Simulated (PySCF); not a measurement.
F$_{3}$In, charge +2, held as a closed-shell singlet (not shown to be the ground state: with two electrons taken from close-lying fluorine lone pairs, a triplet may lie lower), at a GFN2-xTB geometry of the parent state (such geometries of metal compounds can be far from the true shape) (a state made from the parent by changing its charge) (all electrons, no relativity).

PySCF was given this input:
```python
from pyscf import gto, scf

mol = gto.M(
    atom='''
In    0.00000000    0.00000000    0.00000000
F    -1.67769182   -1.02031088    0.03026648
F     0.01519865    1.84496979   -0.67264826
F     1.66249317   -0.82465891    0.64238177
''',
    basis='sto-3g',
    charge=2,
    verbose=4,
)

mf = scf.RHF(mol)
mf.kernel()
mf.analyze()
```

Problem. What does this run give for the HOMO energy, nuclear repulsion energy, number of basis functions, HOMO-LUMO gap?

Solution. 
```yaml
HOMO energy: -24.18 eV
nuclear_repulsion_energy: 394.3039 Eh
number_of_basis_functions: 42
HOMO-LUMO gap: 5.96 eV
```
